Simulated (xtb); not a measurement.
F5Ta, charge -1, doublet, at a GFN2-xTB geometry (such geometries of metal compounds can be far from the true shape) (the multiplicity is a formal guess); GFN2-xTB in xtb.

Starting point, a job that works:

xtb was given this input:
```
$ xtb mol.xyz --gfn 2 --chrg -1 --uhf 1 --json

# file mol.xyz
6

Ta     0.10902516     0.10965860    -0.04466820
F      1.39161117    -0.54933151     1.12738172
F     -1.04548444     0.89746921    -1.26919170
F     -0.44256840     1.32391145     1.24929098
F      0.78869512    -0.97577374    -1.39110096
F     -1.57656866    -1.58572848     0.64592866
```

It converges to -26.20612 Eh.

Edit:
```diff
-$ xtb mol.xyz --gfn 2 --chrg -1 --uhf 1 --json
+$ xtb mol.xyz --gfn 2 --uhf 1 --json
+# file .CHRG
+0
+
```

Q: What happens when this is run?

A: A .CHRG file left from another job sets the charge, as no --chrg was typed. The run ends without an error, but with the wrong result: -25.90325 Eh against -26.20612 Eh for the correct input (190.1 kcal/mol). Signs: gap 1.95 eV in place of 1.63 eV; gradient norm 0.082 Eh/bohr in place of 0.000 Eh/bohr.

Edit:
```diff
-$ xtb mol.xyz --gfn 2 --chrg -1 --uhf 1 --json
+$ xtb mol.xyz --gfn 2 --chrg -1 --uhf 1 --alpb ch2ccl2 --json
```

Q: What happens when this is run?

A: The solvent name is misspelt. The program stops before any SCF cycle: `-1- solv_model_loadInternalParam: solvent: 'ch2ccl2' is not parametrized`.

Edit:
```diff
 # file mol.xyz
-6
+7
+F     1.39161117   -0.54933151    1.12738172
```

Q: What happens when this is run?

A: The line of atom 2 was pasted twice. The program stops before any SCF cycle: `-1- Found *very* short distance of  0.000E+00 for F2-F3`.

Edit:
```diff
-Ta     0.10902516     0.10965860    -0.04466820
-F      1.39161117    -0.54933151     1.12738172
-F     -1.04548444     0.89746921    -1.26919170
-F     -0.44256840     1.32391145     1.24929098
-F      0.78869512    -0.97577374    -1.39110096
-F     -1.57656866    -1.58572848     0.64592866
+Ta    0.20602769    0.20722472   -0.08441066
+F     2.62976398   -1.03808611    2.13044269
+F    -1.97567926    1.69597101   -2.39842471
+F    -0.83633307    2.50183005    2.36081780
+F     1.49041777   -1.84394513   -2.62879983
+F    -2.97928298   -2.99659254    1.22062826
```

Q: What happens when this is run?

A: Coordinates in bohr were typed where the program reads ångström. The run doesn't converge: `-1- scf: Self consistent charge iterator did not converge`.
